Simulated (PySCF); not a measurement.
C₄H₃NO.

```xyz
9

N      0.0319    -2.6631     0.0000
C     -0.0180    -1.5035     0.0000
C     -0.0997    -0.0821     0.0000
C     -1.0578     0.8690     0.0000
C      0.0745     1.8659     0.0000
O      1.0141     0.7363     0.0000
H     -2.1427     0.9010     0.0000
H      0.2063     2.4771     0.9066
H      0.2063     2.4771    -0.9066
```

The structure is a stationary point at B3LYP-D3(BJ)/def2-SVP. This is a generated structure with no PubChem entry under its InChIKey; it may be hypothetical.

Calculation: HF/pcSseg-1 in PySCF. Non-relativistic, no solvent.

Computed absolute GIAO shielding of each atom: isotropic value and principal components (ppm):
```csv
atom,σ(iso),σ11,σ22,σ33,span
N1,-72.3,-243.1,-202.3,228.4,471.6
C2,75.9,-45.5,-40.9,314.0,359.5
C3,42.7,-64.9,81.0,111.9,176.8
C4,56.5,-60.7,75.2,155.1,215.7
C5,117.6,94.0,100.6,158.2,64.3
O6,209.7,155.3,198.2,275.5,120.2
H7,25.0,22.4,25.0,27.6,5.2
H8,26.7,24.0,25.1,31.0,7.0
H9,26.7,24.0,25.1,31.0,7.0
```
